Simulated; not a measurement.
# Nudged elastic band run: AlClH₆O₄Ti

The input (input.yaml):

```yaml
crystal:
  periodic: [false, false, false]
  atoms:
    - { symbol: Ti, position_ang: [-0.138958, 0.310448, 0.427673] }
    - { symbol: Cl, position_ang: [-1.450617, -0.083773, 2.248446] }
    - { symbol: O, position_ang: [1.825814, 0.161796, -0.034922] }
    - { symbol: H, position_ang: [2.129806, -0.38529, -0.776561] }
    - { symbol: O, position_ang: [-0.928497, 1.485187, -0.651428] }
    - { symbol: H, position_ang: [-1.552977, 1.216349, -1.351792] }
    - { symbol: O, position_ang: [-0.459019, -1.268301, -0.356469] }
    - { symbol: H, position_ang: [-0.495939, -2.175516, -0.00552] }
    - { symbol: O, position_ang: [0.934637, 1.514656, 1.711558] }
    - { symbol: Al, position_ang: [2.710632, 1.199276, 1.248403] }
    - { symbol: H, position_ang: [3.448995, 0.287666, 2.344944] }
    - { symbol: H, position_ang: [3.442178, 2.45693, 0.582286] }
    - { symbol: H, position_ang: [0.560148, 1.580871, 2.607881] }
basis:
  gaussian: { orbitals: def2-SVP }
hamiltonian:
  xc: pbe
neb:
  order_check: false
  images: 7
  f_tol: 0.05
  max_iterations: 60
  final_atoms:
    - { symbol: Ti, position_ang: [0.18039488, 0.51535404, -0.20890019] }
    - { symbol: Cl, position_ang: [-0.62011498, -0.50861565, 3.31177659] }
    - { symbol: O, position_ang: [2.11579438, 0.32759978, -0.49290368] }
    - { symbol: H, position_ang: [2.65221164, -0.31488971, -0.9867209] }
    - { symbol: O, position_ang: [-0.70427008, 1.52716923, -1.40256507] }
    - { symbol: H, position_ang: [-1.56448337, 1.41562102, -1.84454088] }
    - { symbol: O, position_ang: [-0.65695634, -0.99276211, 0.21148728] }
    - { symbol: H, position_ang: [-0.77155196, -1.23217145, 1.16903294] }
    - { symbol: O, position_ang: [0.63484627, 1.31849305, 1.302718] }
    - { symbol: Al, position_ang: [2.51047151, 1.16754088, 1.21285668] }
    - { symbol: H, position_ang: [3.07340525, 0.04312248, 2.20155172] }
    - { symbol: H, position_ang: [3.22708979, 2.5700895, 0.95497807] }
    - { symbol: H, position_ang: [-0.05063399, 0.46374793, 2.56572844] }
  initial_path:
    images:
      - { positions_ang: [[-0.138958, 0.310448, 0.427673], [-1.450617, -0.083773, 2.248446], [1.825814, 0.161796, -0.034922], [2.129806, -0.38529, -0.776561], [-0.928497, 1.485187, -0.651428], [-1.552977, 1.216349, -1.351792], [-0.459019, -1.268301, -0.356469], [-0.495939, -2.175516, -0.00552], [0.934637, 1.514656, 1.711558], [2.710632, 1.199276, 1.248403], [3.448995, 0.287666, 2.344944], [3.442178, 2.45693, 0.582286], [0.560148, 1.580871, 2.607881]] }
      - { positions_ang: [[-0.09751699, 0.22491962, 0.31894938], [-1.11426882, -0.03024199, 2.36251874], [1.83592236, 0.10150442, -0.16522031], [2.14235573, -0.5485655, -0.73254386], [-0.9044964, 1.48862749, -0.68401933], [-1.60979205, 1.22738899, -1.27300602], [-0.55882091, -1.35843655, -0.41639849], [-0.71037735, -2.14295854, 0.0406752], [0.99351145, 1.57511752, 1.44459067], [2.67611164, 1.33156938, 1.37119565], [3.40351844, 0.30936663, 2.27947102], [3.35840087, 2.60716754, 1.02582846], [0.61165503, 1.51483999, 2.42245788]] }
      - { positions_ang: [[-0.05607598, 0.13939124, 0.21022576], [-0.77792063, 0.02328901, 2.47659148], [1.84603072, 0.04121284, -0.29551861], [2.15490546, -0.71184099, -0.68852671], [-0.8804958, 1.49206797, -0.71661065], [-1.6666071, 1.23842898, -1.19422004], [-0.65862281, -1.4485721, -0.47632799], [-0.92481571, -2.11040108, 0.0868704], [1.05238591, 1.63557905, 1.17762334], [2.64159128, 1.46386276, 1.4939883], [3.35804187, 0.33106726, 2.21399805], [3.27462373, 2.75740507, 1.46937091], [0.66316207, 1.44880899, 2.23703477]] }
      - { positions_ang: [[-0.01463497, 0.05386286, 0.10150213], [-0.44157245, 0.07682002, 2.59066422], [1.85613908, -0.01907874, -0.42581692], [2.16745519, -0.87511649, -0.64450957], [-0.8564952, 1.49550846, -0.74920198], [-1.72342216, 1.24946897, -1.11543405], [-0.75842472, -1.53870765, -0.53625748], [-1.13925406, -2.07784362, 0.1330656], [1.11126036, 1.69604057, 0.91065601], [2.60707092, 1.59615615, 1.61678095], [3.31256531, 0.35276789, 2.14852507], [3.1908466, 2.90764261, 1.91291337], [0.7146691, 1.38277798, 2.05161165]] }
      - { positions_ang: [[0.02680604, -0.03166552, -0.00722149], [-0.10522427, 0.13035102, 2.70473696], [1.86624744, -0.07937032, -0.55611522], [2.18000493, -1.03839199, -0.60049243], [-0.83249461, 1.49894894, -0.78179331], [-1.78023721, 1.26050896, -1.03664807], [-0.85822663, -1.6288432, -0.59618698], [-1.35369242, -2.04528617, 0.1792608], [1.17013482, 1.75650209, 0.64368868], [2.57255056, 1.72844953, 1.7395736], [3.26708874, 0.37446852, 2.0830521], [3.10706946, 3.05788015, 2.35645582], [0.76617614, 1.31674698, 1.86618854]] }
      - { positions_ang: [[0.06520325, 0.10508937, -0.05764116], [-0.23394695, -0.02939065, 2.85649687], [1.92863417, 0.0223722, -0.54031234], [2.2980566, -0.85751642, -0.69704955], [-0.80043847, 1.50600402, -0.93698625], [-1.72629875, 1.29928698, -1.23862127], [-0.80790906, -1.46982293, -0.39426841], [-1.2081573, -1.84200749, 0.42670383], [1.03631268, 1.64699983, 0.80844601], [2.5570308, 1.58822237, 1.60789437], [3.21866787, 0.29163201, 2.112677], [3.13707454, 2.93593249, 2.00608638], [0.56197361, 1.10349721, 2.04107351]] }
      - { positions_ang: [[0.10360046, 0.24184426, -0.10806084], [-0.36266962, -0.18913231, 3.00825678], [1.99102091, 0.12411473, -0.52450945], [2.41610828, -0.67664085, -0.79360667], [-0.76838234, 1.51305909, -1.09217919], [-1.67236029, 1.33806499, -1.44059447], [-0.75759149, -1.31080265, -0.19234985], [-1.06262219, -1.63872881, 0.67414687], [0.90249054, 1.53749757, 0.97320334], [2.54151104, 1.4479952, 1.47621514], [3.170247, 0.2087955, 2.14230191], [3.16707962, 2.81398483, 1.65571694], [0.35777107, 0.89024745, 2.21595849]] }
      - { positions_ang: [[0.14199767, 0.37859915, -0.15848051], [-0.4913923, -0.34887398, 3.16001669], [2.05340765, 0.22585725, -0.50870656], [2.53415996, -0.49576528, -0.89016378], [-0.73632621, 1.52011416, -1.24737213], [-1.61842183, 1.37684301, -1.64256768], [-0.70727392, -1.15178238, 0.00956872], [-0.91708708, -1.43545013, 0.9215899], [0.76866841, 1.42799531, 1.13796067], [2.52599128, 1.30776804, 1.34453591], [3.12182612, 0.12595899, 2.17192682], [3.19708471, 2.69203716, 1.30534751], [0.15356854, 0.67699769, 2.39084346]] }
      - { positions_ang: [[0.18039488, 0.51535404, -0.20890019], [-0.62011498, -0.50861565, 3.31177659], [2.11579438, 0.32759978, -0.49290368], [2.65221164, -0.31488971, -0.9867209], [-0.70427008, 1.52716923, -1.40256507], [-1.56448337, 1.41562102, -1.84454088], [-0.65695634, -0.99276211, 0.21148728], [-0.77155196, -1.23217145, 1.16903294], [0.63484627, 1.31849305, 1.302718], [2.51047151, 1.16754088, 1.21285668], [3.07340525, 0.04312248, 2.20155172], [3.22708979, 2.5700895, 0.95497807], [-0.05063399, 0.46374793, 2.56572844]] }
```

Launched with:

```bash
$ dft run input.yaml --threads 4 --pin off --max-ram 5120MiB --backend cpu --events-out ev --progress --plain --runs-dir out
```

Output, in part (warnings, iteration lines, the closing report on the highest movable image, with atoms numbered from 0):

```
NEB end point (image 0): max|allowed force component| = 1.934e-2 eV/Å (the criterion of neb.relax_end_points is 1.000e-2)
NEB end point (image 8): max|allowed force component| = 2.189e-2 eV/Å (the criterion of neb.relax_end_points is 1.000e-2)
NEB iter   1: max|band force component| = 5.658e0 eV/Å  barrier→ = 4.6506 eV  barrier← = 3.8028 eV  Δτ_max = 0.2000 Å  (470 SCF iters)
NEB iter   2: max|band force component| = 3.427e0 eV/Å  barrier→ = 2.8929 eV  barrier← = 2.0450 eV  Δτ_max = 0.2000 Å  (275 SCF iters)
NEB iter   3: max|band force component| = 2.687e0 eV/Å  barrier→ = 2.2095 eV  barrier← = 1.3617 eV  Δτ_max = 0.2000 Å  (269 SCF iters)
NEB iter   4: max|band force component| = 1.018e0 eV/Å  barrier→ = 1.8579 eV  barrier← = 1.0101 eV  Δτ_max = 0.2000 Å  (241 SCF iters)
NEB iter   5: max|band force component| = 1.643e0 eV/Å  barrier→ = 1.7362 eV  barrier← = 0.8883 eV  Δτ_max = 0.1003 Å  (257 SCF iters)
NEB iter   6: max|band force component| = 1.132e0 eV/Å  barrier→ = 1.6911 eV  barrier← = 0.8433 eV  Δτ_max = 0.1915 Å  (246 SCF iters)
NEB iter   7: max|band force component| = 1.294e0 eV/Å  barrier→ = 1.6309 eV  barrier← = 0.7830 eV  Δτ_max = 0.2000 Å  (246 SCF iters)
NEB iter   8: max|band force component| = 1.152e0 eV/Å  barrier→ = 1.6558 eV  barrier← = 0.8079 eV  Δτ_max = 0.2000 Å  (254 SCF iters)
NEB iter   9: max|band force component| = 1.852e0 eV/Å  barrier→ = 1.7594 eV  barrier← = 0.9115 eV  Δτ_max = 0.1003 Å  (260 SCF iters)
NEB iter  10: max|band force component| = 2.119e0 eV/Å  barrier→ = 1.7398 eV  barrier← = 0.8920 eV  Δτ_max = 0.2000 Å  (239 SCF iters)
NEB iter  11: max|band force component| = 2.204e0 eV/Å  barrier→ = 1.8151 eV  barrier← = 0.9672 eV  Δτ_max = 0.1999 Å  (248 SCF iters)
NEB iter  12: max|band force component| = 2.757e0 eV/Å  barrier→ = 1.8433 eV  barrier← = 0.9954 eV  Δτ_max = 0.2000 Å  (256 SCF iters)
NEB iter  13: max|band force component| = 2.881e0 eV/Å  barrier→ = 1.5770 eV  barrier← = 0.7291 eV  Δτ_max = 0.1934 Å  (256 SCF iters)
NEB iter  14: max|band force component| = 3.297e0 eV/Å  barrier→ = 1.4741 eV  barrier← = 0.6262 eV  Δτ_max = 0.1971 Å  (256 SCF iters)
NEB iter  15: max|band force component| = 2.518e0 eV/Å  barrier→ = 1.2682 eV  barrier← = 0.4204 eV  Δτ_max = 0.1978 Å  (259 SCF iters)
NEB iter  16: max|band force component| = 2.974e0 eV/Å  barrier→ = 1.2224 eV  barrier← = 0.3745 eV  Δτ_max = 0.2000 Å  (247 SCF iters)
NEB iter  17: max|band force component| = 1.974e0 eV/Å  barrier→ = 0.9080 eV  barrier← = 0.0601 eV  Δτ_max = 0.1955 Å  (260 SCF iters)
NEB iter  18: max|band force component| = 1.774e0 eV/Å  barrier→ = 0.8957 eV  barrier← = 0.0478 eV  Δτ_max = 0.1986 Å  (254 SCF iters)
NEB iter  19: max|band force component| = 2.422e0 eV/Å  barrier→ = 0.9249 eV  barrier← = 0.0771 eV  Δτ_max = 0.1003 Å  (258 SCF iters)
NEB iter  20: max|band force component| = 5.378e-1 eV/Å  barrier→ = 0.9393 eV  barrier← = 0.0915 eV  Δτ_max = 0.2000 Å  (246 SCF iters)
NEB iter  21: max|band force component| = 4.701e-1 eV/Å  barrier→ = 1.0022 eV  barrier← = 0.1543 eV  CI = image 6  Δτ_max = 0.2000 Å  (262 SCF iters)
NEB iter  22: max|band force component| = 4.169e-1 eV/Å  barrier→ = 1.1100 eV  barrier← = 0.2621 eV  CI = image 6  Δτ_max = 0.2000 Å  (261 SCF iters)
NEB iter  23: max|band force component| = 3.446e-1 eV/Å  barrier→ = 1.1161 eV  barrier← = 0.2683 eV  CI = image 6  Δτ_max = 0.1126 Å  (248 SCF iters)
NEB iter  24: max|band force component| = 1.718e-1 eV/Å  barrier→ = 1.0935 eV  barrier← = 0.2457 eV  CI = image 6  Δτ_max = 0.0794 Å  (237 SCF iters)
NEB iter  25: max|band force component| = 1.624e-1 eV/Å  barrier→ = 1.0840 eV  barrier← = 0.2362 eV  CI = image 6  Δτ_max = 0.1976 Å  (231 SCF iters)
NEB iter  26: max|band force component| = 1.362e-1 eV/Å  barrier→ = 1.0719 eV  barrier← = 0.2241 eV  CI = image 6  Δτ_max = 0.1992 Å  (239 SCF iters)
NEB iter  27: max|band force component| = 2.490e-1 eV/Å  barrier→ = 1.0606 eV  barrier← = 0.2127 eV  CI = image 6  Δτ_max = 0.0999 Å  (253 SCF iters)
NEB iter  28: max|band force component| = 1.392e-1 eV/Å  barrier→ = 1.0502 eV  barrier← = 0.2024 eV  CI = image 6  Δτ_max = 0.0996 Å  (243 SCF iters)
NEB iter  29: max|band force component| = 1.458e-1 eV/Å  barrier→ = 1.0407 eV  barrier← = 0.1928 eV  CI = image 6  Δτ_max = 0.0999 Å  (233 SCF iters)
NEB iter  30: max|band force component| = 1.169e-1 eV/Å  barrier→ = 1.0316 eV  barrier← = 0.1838 eV  CI = image 6  Δτ_max = 0.0501 Å  (232 SCF iters)
NEB iter  31: max|band force component| = 7.958e-2 eV/Å  barrier→ = 1.0268 eV  barrier← = 0.1790 eV  CI = image 6  Δτ_max = 0.0834 Å  (231 SCF iters)
NEB iter  32: max|band force component| = 1.140e-1 eV/Å  barrier→ = 1.0196 eV  barrier← = 0.1717 eV  CI = image 6  Δτ_max = 0.0418 Å  (231 SCF iters)
NEB iter  33: max|band force component| = 6.219e-2 eV/Å  barrier→ = 1.0164 eV  barrier← = 0.1685 eV  CI = image 6  Δτ_max = 0.0418 Å  (233 SCF iters)
NEB iter  34: max|band force component| = 6.041e-2 eV/Å  barrier→ = 1.0135 eV  barrier← = 0.1657 eV  CI = image 6  Δτ_max = 0.0418 Å  (230 SCF iters)
NEB iter  35: max|band force component| = 4.617e-2 eV/Å  barrier→ = 1.0110 eV  barrier← = 0.1632 eV  CI = image 6  Δτ_max = 0.0000 Å  (427 SCF iters)
Total energy: -50490.10836541 eV, -1855.4772590041 hartree
Atom 0 at     0.202368     0.395578     0.113494 Å, force    -0.010127    -0.010777     0.010050 eV/Å
Atom 1 at    -1.570819     0.263711     2.552911 Å, force     0.004204     0.010307    -0.007200 eV/Å
Atom 2 at     2.071701     0.447718    -0.463951 Å, force     0.013260     0.018325     0.016820 eV/Å
Atom 3 at     2.531290    -0.106193    -1.117509 Å, force     0.003840    -0.006834    -0.001783 eV/Å
Atom 4 at    -0.800784     1.472233    -0.909116 Å, force     0.007698     0.009064    -0.004824 eV/Å
Atom 5 at    -1.580616     1.240903    -1.445721 Å, force    -0.004905    -0.004345     0.002225 eV/Å
Atom 6 at    -0.322779    -1.315055     0.087195 Å, force     0.000423     0.035838     0.031698 eV/Å
Atom 7 at    -0.642445    -1.763636     0.896171 Å, force     0.001157    -0.031158    -0.019051 eV/Å
Atom 8 at     0.886352     1.155901     1.606747 Å, force     0.021867    -0.016433    -0.022299 eV/Å
Atom 9 at     2.712890     1.139499     1.237302 Å, force    -0.006993    -0.000173    -0.011468 eV/Å
Atom 10 at     3.489414    -0.043092     1.990887 Å, force     0.002944    -0.003602    -0.005699 eV/Å
Atom 11 at     3.336396     2.595677     1.032383 Å, force    -0.002465     0.002209    -0.004540 eV/Å
Atom 12 at    -0.286766     0.817058     2.413706 Å, force    -0.030903    -0.002420     0.016070 eV/Å
Dipole moment:    -0.155411    -0.495407    -0.724713 e Å
```

It converged. A vibrational analysis at the climbing image gives one clearly imaginary mode, 149i cm⁻¹: a first-order saddle point. The orbitals stay closed-shell, which can raise the energy where a bond breaks towards radicals; this wasn't checked here.

Final band (atoms are numbered from 1 in the order of the input):

```json
{"image": "0", "path coordinate (Å)": "0.00", "energy (eV)": "0.00", "Ti1–Cl2 (Å)": "2.28", "O9–H13 (Å)": "0.97", "Cl2–H13 (Å)": "2.64"}
{"image": "1", "path coordinate (Å)": "0.47", "energy (eV)": "0.00", "Ti1–Cl2 (Å)": "2.29", "O9–H13 (Å)": "0.97", "Cl2–H13 (Å)": "2.63"}
{"image": "2", "path coordinate (Å)": "0.94", "energy (eV)": "0.01", "Ti1–Cl2 (Å)": "2.29", "O9–H13 (Å)": "0.97", "Cl2–H13 (Å)": "2.62"}
{"image": "3", "path coordinate (Å)": "1.40", "energy (eV)": "0.06", "Ti1–Cl2 (Å)": "2.32", "O9–H13 (Å)": "0.97", "Cl2–H13 (Å)": "2.44"}
{"image": "4", "path coordinate (Å)": "1.87", "energy (eV)": "0.25", "Ti1–Cl2 (Å)": "2.43", "O9–H13 (Å)": "0.99", "Cl2–H13 (Å)": "2.08"}
{"image": "5", "path coordinate (Å)": "2.34", "energy (eV)": "0.71", "Ti1–Cl2 (Å)": "2.71", "O9–H13 (Å)": "1.09", "Cl2–H13 (Å)": "1.73"}
{"image": "6", "path coordinate (Å)": "2.81", "energy (eV)": "1.01", "Ti1–Cl2 (Å)": "3.02", "O9–H13 (Å)": "1.46", "Cl2–H13 (Å)": "1.41"}
{"image": "7", "path coordinate (Å)": "3.89", "energy (eV)": "0.90", "Ti1–Cl2 (Å)": "3.63", "O9–H13 (Å)": "1.69", "Cl2–H13 (Å)": "1.34"}
{"image": "8", "path coordinate (Å)": "4.98", "energy (eV)": "0.85", "Ti1–Cl2 (Å)": "3.75", "O9–H13 (Å)": "1.67", "Cl2–H13 (Å)": "1.35"}
```

Time of the run: 11 min on 4 threads of Arm Neoverse V2, with other jobs on the host, peak memory 0.2 GiB.
